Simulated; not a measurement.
Q: Neutral uranium is in [Rn] 5f(5/2: 3, 7/2: 0) 6d(3/2: 1, 5/2: 0) 7s2. Method: Dirac Kohn-Sham, BLYP, spin-unpolarised, spherical densities, finite nucleus; Fermi nuclear charge, rms radius of each element as measured or else 0.836 A^(1/3) + 0.57 fm; computed with a radial shooting solver on a logarithmic mesh with Libxc functionals. Sub-shells are occupied by j as written (lower j first in brackets). One electron is removed from 6d3/2, 7s1/2, 5f5/2, 6p3/2 in turn, with full relaxation. Which removal costs least, and what does each cost?

A: 6d3/2 5.510 eV; 7s1/2 6.550 eV; 5f5/2 8.274 eV; 6p3/2 24.889 eV. The 6d3/2 electron leaves first.

Time and hardware: 5 timed runs behind this took 0.26 to 5.8 s of wall time each (median 0.28 s), on one thread (processor not recorded).
